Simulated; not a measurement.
The numbers below are computed, except where a source is named.
Species: neutral astatine. Configuration: [Hg] 6p5.

Level of theory: scalar-relativistic Kohn-Sham, r2SCAN, spin-polarised, spherical densities, finite nucleus; open shells are filled with parallel spins first (spin-orbit coupling, left out, can overturn this in heavy ions); meta-GGA in the generalised Kohn-Sham scheme; Fermi nuclear charge, rms radius 5.5391 fm (a radial shooting solver on a logarithmic mesh with Libxc functionals).

Energy parts (hartree):
part                       energy
total                 -22862.6686
kinetic                26102.7114
electron-nucleus      -57272.2294
Hartree                 8718.5389
exchange-correlation    -411.6894

Orbitals (lengths in bohr, moments of r in powers of bohr; <r^-3> diverges for s and p1/2):
orbital  occ.  eigenvalue (hartree)  <r^-3>      <r^2>       <r^4>   <1/r>
1s up       1             -3526.905       -  0.0003253   2.957e-07   107.2
1s down     1             -3526.904       -  0.0003253   2.957e-07   107.2
2s up       1             -640.5941       -   0.004910  0.00004199   25.23
2s down     1             -640.5940       -   0.004910  0.00004199   25.23
2p up       3             -544.8904   34190   0.004237  0.00003574   21.86
2p down     3             -544.8899   34190   0.004237  0.00003574   21.86
3s up       1             -156.7697       -    0.03146    0.001493   9.353
3s down     1             -156.7693       -    0.03146    0.001493   9.353
3p up       3             -129.5068    8061    0.03291    0.001697   8.381
3p down     3             -129.5064    8061    0.03291    0.001697   8.381
3d up       5             -102.8729   952.0    0.02733    0.001307   7.832
3d down     5             -102.8724   952.0    0.02733    0.001307   7.832
4s up       1             -37.20399       -     0.1487     0.03176   4.038
4s down     1             -37.20307       -     0.1487     0.03176   4.038
4p up       3             -28.23928    2020     0.1710     0.04292   3.615
4p down     3             -28.23836    2020     0.1710     0.04291   3.615
4d up       5             -18.19389   213.6     0.1902     0.05650   3.256
4d down     5             -18.19283   213.6     0.1902     0.05649   3.256
4f up       7              -7.22475   44.91     0.2073     0.08114   2.881
4f down     7              -7.22354   44.91     0.2072     0.08112   2.881
5s up       1              -6.97600       -     0.7000      0.6980   1.733
5s down     1              -6.97322       -     0.7003      0.6985   1.733
5p up       3              -4.39462   405.2     0.9035       1.196   1.495
5p down     3              -4.39290   404.9     0.9033       1.194   1.494
5d up       5              -1.49377   30.84      1.453       3.456   1.170
5d down     5              -1.49008   30.95      1.443       3.394   1.172
6s up       1              -0.74572       -      4.399       29.55  0.6551
6s down     1              -0.71883       -      4.375       29.36  0.6589
6p up       3              -0.26779   40.10      7.776       98.97  0.4880
6p down     2              -0.23928   39.70      7.973       106.3  0.4848

The highest occupied level is 6p down at -6.511 eV. For comparison, the ionisation energy in NIST's Atomic Spectra Database is 9.318 eV (measured). In exact Kohn-Sham theory the highest level is minus the ionisation energy, but local and semilocal functionals leave it too shallow, through self-interaction and a potential that decays too fast; potentials with the right tail come closer. The density falls to 0.001 e/bohr^3 at r = 4.64 bohr.

Run time: the calculation behind this needed 0.42 s on one thread (processor not recorded).
